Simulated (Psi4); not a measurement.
H₄Al₂Br₂, singlet, geometry from GFN2-xTB (such geometries of metal compounds can be far from the true shape), with bond 7-2 at 1.6 times its length; BLYP/3-21G run with Psi4 1.11.

Here is a job for Psi4.
```
memory 2 GB

molecule mol {
0 1
Al    1.642276    0.010345    0.004045
Al   -1.642220   -0.010356   -0.014179
Br   -0.011294    1.791732    0.000344
H     2.309321    0.016102    1.384940
H     2.311322    0.013001   -1.376158
Br    0.011268   -1.791727    0.004384
H    -2.733973   -0.014752    2.183274
H    -2.295890   -0.016036   -1.401721
}

set {
  basis 3-21g
  reference rks
  level_shift 0.3
}

energy('blyp')
print_variables()
```

### Question
What does Psi4 print? Leave out banner, timings and long lists.

### Answer

```
   => Loading Basis Set <=

    Name: 3-21G
    Role: ORBITAL
    Keyword: BASIS

         ---------------------------------------------------------
                                   SCF
               by Justin Turney, Rob Parrish, Andy Simmonett
                          and Daniel G. A. Smith
                              RKS Reference
         ---------------------------------------------------------

  ==> Geometry <==

    Molecular point group: c1
    Full point group: C1

    Geometry (in Angstrom), charge = 0, multiplicity = 1:

       Center              X                  Y                   Z               Mass
    ------------   -----------------  -----------------  -----------------  -----------------
         AL           1.644189362631     0.010352415015    -0.000107388526    26.981538530000
         AL          -1.640306637369    -0.010348584985    -0.018331388526    26.981538530000
         BR          -0.009380637369     1.791739415015    -0.003808388526    78.918337600000
         H            2.311234362631     0.016109415015     1.380787611474     1.007825032230
         H            2.313235362631     0.013008415015    -1.380310388526     1.007825032230
         BR           0.013181362631    -1.791719584985     0.000231611474    78.918337600000
         H           -2.732059637369    -0.014744584985     2.179121611474     1.007825032230
         H           -2.293976637369    -0.016028584985    -1.405873388526     1.007825032230

  Running in c1 symmetry.

  Rotational constants: A =      0.09377  B =      0.03259  C =      0.02494 [cm^-1]
  Rotational constants: A =   2811.15595  B =    976.90248  C =    747.71918 [MHz]
  Nuclear repulsion =  671.503678961714854

  Charge       = 0
  Multiplicity = 1
  Electrons    = 100
  Nalpha       = 50
  Nbeta        = 50

  ==> Algorithm <==

  SCF Algorithm Type is DF.
  DIIS enabled.
  MOM disabled.
  Fractional occupation disabled.
  Guess Type is SAD.
  Energy threshold   = 1.00e-06
  Density threshold  = 1.00e-06
  Integral threshold = 1.00e-12

  ==> Primary Basis <==

  Basis Set: 3-21G
    Blend: 3-21G
    Number of shells: 42
    Number of basis functions: 80
    Number of Cartesian functions: 80
    Spherical Harmonics?: false
    Max angular momentum: 2

  ==> DFT Potential <==

   => LibXC <=

    Version 7.1.2
    S. Lehtola, C. Steigemann, M. J. T. Oliveira, and M. A. L. Marques,  SoftwareX 7, 1–5 (2018) (10.1016/j.softx.2017.11.002)

   => Composite Functional: BLYP <=

    BLYP GGA Exchange-Correlation Functional

    P.J. Stephens et. al., J. Phys. Chem., 98, 11623-11627, 1994
    B. Miehlich et. al., Chem. Phys. Lett., 157(3), 200-206 1989

    Deriv               =              1
    GGA                 =           TRUE
    Meta                =          FALSE

    Exchange Hybrid     =          FALSE
    MP2 Hybrid          =          FALSE

   => Exchange Functionals <=

    1.0000     XC_GGA_X_B88

   => Correlation Functionals <=

    1.0000     XC_GGA_C_LYP

   => LibXC Density Thresholds  <==

    XC_GGA_C_LYP:  1.00E-14
    XC_GGA_X_B88:  1.00E-15

   => Molecular Quadrature <=

    Radial Scheme          =       TREUTLER
    Pruning Scheme         =           NONE
    Nuclear Scheme         =       TREUTLER

    Blocking Scheme        =         OCTREE
    BS radius alpha        =              1
    Pruning alpha          =              1
    Radial Points          =             75
    Spherical Points       =            302
    Total Points           =         171728
    Total Blocks           =           1361
    Max Points             =            256
    Max Functions          =             70
    Weights Tolerance      =       1.00E-15

   => Loading Basis Set <=

    Name: (3-21G AUX)
    Role: JKFIT
    Keyword: DF_BASIS_SCF

  ==> Integral Setup <==

  SCF_SUBTYPE=INCORE selected. In-core MEM_DF algorithm will be used.
  Using in-core AOs.

  ==> MemDFJK: Density-Fitted J/K Matrices <==

    J tasked:                   Yes
    K tasked:                    No
    wK tasked:                   No
    Algorithm:                 Core
    Schwarz Cutoff:           1E-12
    Mask sparsity (%):      14.8125
    Fitting Condition:        1E-10

   => Auxiliary Basis Set <=

  Basis Set: (3-21G AUX)
    Blend: DEF2-UNIVERSAL-JKFIT
    Number of shells: 220
    Number of basis functions: 1132
    Number of Cartesian functions: 1132
    Spherical Harmonics?: false
    Max angular momentum: 5

  Minimum eigenvalue in the overlap matrix is 4.3372351475E-03.
  Reciprocal condition number of the overlap matrix is 1.0021444490E-03.
    Using symmetric orthogonalization.

  ==> Pre-Iterations <==

  SCF Guess: Superposition of Atomic Densities via on-the-fly atomic UHF (no occupation information).

   -------------------------
    Irrep   Nso     Nmo
   -------------------------
     A         80      80
   -------------------------
    Total      80      80
   -------------------------

  ==> Iterations <==

                           Total Energy        Delta E     RMS |[F,P]|

   @DF-RKS iter SAD: -5605.57233023856497   -5.60557e+03   0.00000e+00
   @DF-RKS iter   1: -5607.94586762075141   -2.37354e+00   8.58673e-03 DIIS/ADIIS
   @DF-RKS iter   2: -5607.96345610746812   -1.75885e-02   6.68950e-03 DIIS/ADIIS
   @DF-RKS iter   3: -5608.12833024660722   -1.64874e-01   1.74869e-03 DIIS/ADIIS
   @DF-RKS iter   4: -5608.14447495888544   -1.61447e-02   6.35719e-04 DIIS/ADIIS
   @DF-RKS iter   5: -5608.14798440409595   -3.50945e-03   1.97835e-04 DIIS/ADIIS
   @DF-RKS iter   6: -5608.14833580796767   -3.51404e-04   2.00159e-05 DIIS
   @DF-RKS iter   7: -5608.14833903502131   -3.22705e-06   5.50097e-06 DIIS
   @DF-RKS iter   8: -5608.14833925781568   -2.22794e-07   4.36766e-07 DIIS
  Energy and wave function converged.

  ==> Post-Iterations <==

   Electrons on quadrature grid:
      Ntotal   =  100.0000246589 ; deviation = 2.466e-05

    Orbital Energies [Eh]
    ---------------------

    Doubly Occupied:

[...]
    Virtual:

[...]
    Final Occupation by Irrep:
              A
    DOCC [    50 ]
    NA   [    50 ]
    NB   [    50 ]

  @DF-RKS Final Energy: -5608.14833925781568

   => Energetics <=

    Nuclear Repulsion Energy =            671.5036789617148543
    One-Electron Energy =               -9152.8697491125240049
    Two-Electron Energy =                3094.7313351268185215
    DFT Exchange-Correlation Energy =    -221.5136042338251627
    Empirical Dispersion Energy =           0.0000000000000000
    VV10 Nonlocal Energy =                  0.0000000000000000
    Total Energy =                      -5608.1483392578156781

Computation Completed

Properties will be evaluated at   0.000000,   0.000000,   0.000000 [a0]

Properties computed using the SCF density matrix

 Multipole Moments:

 ------------------------------------------------------------------------------------
     Multipole            Electronic (a.u.)      Nuclear  (a.u.)        Total (a.u.)
 ------------------------------------------------------------------------------------

 L = 1.  Multiply by 2.5417464519 to convert [e a0] to [Debye]
 Dipole X            :          0.8020975           -0.4120845            0.3900130
 Dipole Y            :          0.0036238           -0.0017225            0.0019013
 Dipole Z            :         -1.2643028            0.7725846           -0.4917183
 Magnitude           :                                                    0.6276150

 ------------------------------------------------------------------------------------

  Variable Map:
  ----------------------------------------------------------------------------
[...]
  Array Variable Map:
  ----------------------------------------------------------------------------
[...]
[...]
```
